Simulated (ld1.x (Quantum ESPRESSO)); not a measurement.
## Building the RRKJ potential for dysprosium (PW91, scalar-relativistic).

The input file (ld1.x (Quantum ESPRESSO) 7.5):

```
&input
   title='Dy', zed=66., rel=1, dft='PW91', iswitch=3,
   config='[Xe] 4f10 5d0 6s1.75 6p0.25',
   nld=4, rlderiv=3.30, eminld=-4.0, emaxld=5.0, deld=0.02
 /
 &inputp
   pseudotype=2, tm=.false., rho0=0.02, lloc=-1, rcloc=1.95,
   nlcc=.false.,
   file_pseudopw='Dy.UPF', file_wfcaegen='ae.wfc', file_wfcncgen='nc.wfc', file_beta='beta', file_chi='chi'
 /
4
6S  1  0   1.75   0.00  3.05  3.05  0.0
5P  2  1   6.00   0.00  2.60  2.60  0.0
5D  3  2   0.00   0.00  2.50  2.50  0.0
4F  4  3  10.00   0.00  0.65  0.65  0.0
 &test
   configts(1)='4f10 5p6 5d0 6s1.75 6p0.25'
 /
```

Command:

```bash
ld1.x < Dy.in > Dy.out
```

Resulting log (shortened: banner, matrices, multipoles, cross overlaps and the repeated all-electron block are left out):

```
[... start of the log left out ...]
     s(1S/1S) =  1.000000  <r> =   0.0211  <r2> =    0.0006  r(max) =   0.0134
     s(2S/2S) =  1.000000  <r> =   0.0898  <r2> =    0.0095  r(max) =   0.0760
     s(2P/2P) =  1.000000  <r> =   0.0794  <r2> =    0.0077  r(max) =   0.0614
     s(3S/3S) =  1.000000  <r> =   0.2345  <r2> =    0.0628  r(max) =   0.2145
     s(3P/3P) =  1.000000  <r> =   0.2334  <r2> =    0.0631  r(max) =   0.2118
     s(4S/4S) =  1.000000  <r> =   0.5299  <r2> =    0.3169  r(max) =   0.4955
     s(4P/4P) =  1.000000  <r> =   0.5616  <r2> =    0.3588  r(max) =   0.5145
     s(3D/3D) =  1.000000  <r> =   0.2121  <r2> =    0.0528  r(max) =   0.1734
     s(5S/5S) =  1.000000  <r> =   1.3009  <r2> =    1.9073  r(max) =   1.1593
     s(5P/5P) =  1.000000  <r> =   1.5461  <r2> =    2.7275  r(max) =   1.3302
     s(4D/4D) =  1.000000  <r> =   0.6097  <r2> =    0.4317  r(max) =   0.5341
     s(4F/4F) =  1.000000  <r> =   0.8804  <r2> =    1.0868  r(max) =   0.5408
     s(5D/5D) =  1.000000  <r> =   3.4168  <r2> =   15.1390  r(max) =   2.0862
     s(6S/6S) =  1.000000  <r> =   4.0735  <r2> =   18.9300  r(max) =   3.4396
     s(6P/6P) =  1.000000  <r> =   5.9795  <r2> =   41.5948  r(max) =   4.7605

     ------------------------ End of All-electron run ------------------------

     --------------------- Generating NC pseudopotential ---------------------

      Generating local potential from pseudized AE potential:
      Matching radius rcloc =   1.9500

      Local pseudo, rcloc= 1.935 Estimated cut-off energy=     6.67 Ry
     Message from routine compute phi:
     negative determinant

      ld=   0.168458 f2ae  0.267004 faenor  0.244601
           0        1266        1265   100.51884857996802

 %%%%%%%%%%%%%%%%%%%%%%%%%%%%%%%%%%%%%%%%%%%%%%%%%%%%%%%%%%%%%%%%%%%%%%%%%%%%%%
     Error in routine compute_chi (1):
     n is too large
 %%%%%%%%%%%%%%%%%%%%%%%%%%%%%%%%%%%%%%%%%%%%%%%%%%%%%%%%%%%%%%%%%%%%%%%%%%%%%%

     stopping ...
```

The run stopped because the Bessel-function wave could not be built (negative determinant in compute_phi), and the routine for χ then failed on it.

The run took about 0.2 s on one core of a shared server CPU.
